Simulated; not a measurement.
Values are calculated unless marked as measured or tabulated.
Species: neutral copernicium. Configuration: [Rn] 5f14 6d10 7s2 (a chosen configuration; the ground configuration is not known). Code: a radial shooting solver on a logarithmic mesh with Libxc functionals. Model: scalar-relativistic Kohn-Sham, B86b exchange with PBE correlation, spin-polarised, spherical densities, point nucleus.

Normalised radial functions P(r) = r R(r), r in bohr:

r              7s       6d
0.002478   0.0680   0.0003
0.003359   0.0676   0.0006
0.004588   0.0608   0.0014
0.006268   0.0448   0.0030
0.008564   0.0175   0.0065
0.0117    -0.0206   0.0137
0.01586   -0.0617   0.0273
0.02166   -0.0923   0.0527
0.02959   -0.0870   0.0943
0.04043   -0.0267   0.1506
0.05523    0.0722   0.2023
0.07546    0.1329   0.2014
0.1023     0.0648   0.0935
0.1397    -0.1100  -0.1208
0.1909    -0.1705  -0.2824
0.2607     0.0402  -0.1624
0.3562     0.2470   0.2135
0.4866     0.0519   0.4210
0.6595    -0.3135   0.1276
0.901     -0.2767  -0.4543
1.231      0.2184  -0.8240
1.682      0.6607  -0.7947
2.297      0.7223  -0.5413
3.139      0.4988  -0.2806
4.254      0.2397  -0.1134
5.811      0.0745  -0.0322
7.939      0.0136  -0.0058

7s: eigenvalue -9.460 eV, 6 radial nodes at r = 0.00997, 0.0442, 0.116, 0.250, 0.507, 1.09 bohr, <r> = 2.44 bohr, 90 % of the charge inside 3.60 bohr. 6d: eigenvalue -8.030 eV, 3 radial nodes at r = 0.118, 0.302, 0.709 bohr, <r> = 1.75 bohr, 90 % of the charge inside 2.69 bohr.

Cost: the calculation behind this took 0.43 s of wall time on one thread (processor not recorded).
